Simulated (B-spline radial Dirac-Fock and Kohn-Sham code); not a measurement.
**Electron momentum distribution of Cf¹³⁺: Compton profiles**

System: the Cf¹³⁺ ion in the configuration 1s2 2s2 2p6 3s2 3p6 3d10 4s2 4p6 4d10 4f14 5s2 5p6 5d10 5f3 6s2 6p2.

Input of the calculation (task.json; shells as n, l, electrons):

```json
{"items": [{
  "Z": 98,
  "q": 13,
  "cfg": [[1, 0, 2], [2, 0, 2], [2, 1, 6], [3, 0, 2], [3, 1, 6], [3, 2, 10], [4, 0, 2], [4, 1, 6], [4, 2, 10], [4, 3, 14], [5, 0, 2], [5, 1, 6], [5, 2, 10], [5, 3, 3], [6, 0, 2], [6, 1, 2]],
  "A": 251,
  "rrms": 5.8435,
  "do": ["scatter"],
  "s": [0.0, 0.05, 0.1, 0.15, 0.2, 0.25, 0.3, 0.35, 0.4, 0.45, 0.5, 0.6, 0.7, 0.8, 0.9, 1.0, 1.1, 1.2, 1.4, 1.6, 1.8, 2.0, 2.5, 3.0, 3.5, 4.0, 5.0, 6.0],
  "pz": [0, 0.1, 0.2, 0.3, 0.4, 0.5, 0.6, 0.8, 1.0, 1.2, 1.4, 1.6, 1.8, 2.0, 2.5, 3.0, 4.0, 5.0, 7.0, 10.0, 15.0, 20.0, 30.0, 40.0, 60.0, 100.0],
  "hv_scatter": [1000, 8047.8, 17479.3, 20000, 30000, 50000, 200000, 500000]
}]}
```

Launch: `python xray_run.py task.json out`

Calculated with an atomic code on a B-spline grid, using the impulse approximation on Dirac-Fock orbitals of the configuration average with a finite nucleus. pz is in atomic units of momentum; subshell profiles are per electron, for a selection of subshells; open shells are spread over both j values by their weights.

| pz | J total | J 4s1/2 | J 5f5/2 | J 5f7/2 | J 6p3/2 |
| --- | --- | --- | --- | --- | --- |
| 0 | 6.569 | 0.103 | 0.116 | 0.117 | 0.280 |
| 0.2 | 6.539 | 0.103 | 0.116 | 0.117 | 0.279 |
| 0.3 | 6.502 | 0.103 | 0.116 | 0.117 | 0.279 |
| 0.4 | 6.451 | 0.102 | 0.116 | 0.117 | 0.277 |
| 0.5 | 6.388 | 0.102 | 0.116 | 0.117 | 0.275 |
| 0.6 | 6.313 | 0.101 | 0.116 | 0.117 | 0.270 |
| 0.8 | 6.134 | 0.0996 | 0.116 | 0.117 | 0.253 |
| 1 | 5.930 | 0.0975 | 0.116 | 0.117 | 0.226 |
| 1.2 | 5.714 | 0.0950 | 0.116 | 0.117 | 0.191 |
| 1.4 | 5.501 | 0.0922 | 0.115 | 0.117 | 0.152 |
| 1.6 | 5.298 | 0.0890 | 0.115 | 0.116 | 0.114 |
| 1.8 | 5.108 | 0.0855 | 0.114 | 0.115 | 0.0821 |
| 2 | 4.928 | 0.0818 | 0.112 | 0.113 | 0.0580 |
| 2.5 | 4.492 | 0.0719 | 0.104 | 0.105 | 0.0312 |
| 3 | 4.030 | 0.0615 | 0.0901 | 0.0901 | 0.0285 |
| 4 | 3.115 | 0.0419 | 0.0551 | 0.0542 | 0.0203 |
| 5 | 2.476 | 0.0268 | 0.0271 | 0.0260 | 0.00767 |
| 7 | 1.829 | 0.0129 | 0.00517 | 0.00489 | 0.00338 |
| 10 | 1.183 | 0.0111 | 0.00253 | 0.00257 | 0.00140 |
| 15 | 0.5927 | 0.00518 | 0.00155 | 0.00151 | 0.000366 |
| 20 | 0.3423 | 0.00142 | 0.000545 | 0.000513 | 0.000227 |
| 30 | 0.1406 | 0.000979 | 5.56e-05 | 4.99e-05 | 2.93e-05 |
| 40 | 0.06859 | 0.000370 | 6.82e-06 | 5.82e-06 | 2.47e-05 |
| 60 | 0.02283 | 3.90e-05 | < 1e-6 | < 1e-6 | 9.58e-06 |
| 100 | 0.005621 | 2.65e-05 | < 1e-6 | < 1e-6 | < 1e-6 |

J(0) = 6.569. The 6s1/2 subshell gives the largest part, 12 %.

Mean momentum ⟨p⟩ by subshell (a.u.): 1s1/2 127, 2s1/2 44.8, 2p1/2 57.8, 2p3/2 44.5, 3s1/2 21.9, 3p1/2 26.1, 3p3/2 22.1, 3d3/2 26.5, 3d5/2 25.4, 4s1/2 11.8, 4p1/2 13.3, 4p3/2 11.7, 4d3/2 13.2, 4d5/2 12.7, 4f5/2 14.0, 4f7/2 13.8, 5s1/2 6.14, 5p1/2 6.63, 5p3/2 5.90, 5d3/2 6.19, 5d5/2 5.98, 5f5/2 5.67, 5f7/2 5.59, 6s1/2 3.30, 6p1/2 3.47, 6p3/2 3.16.
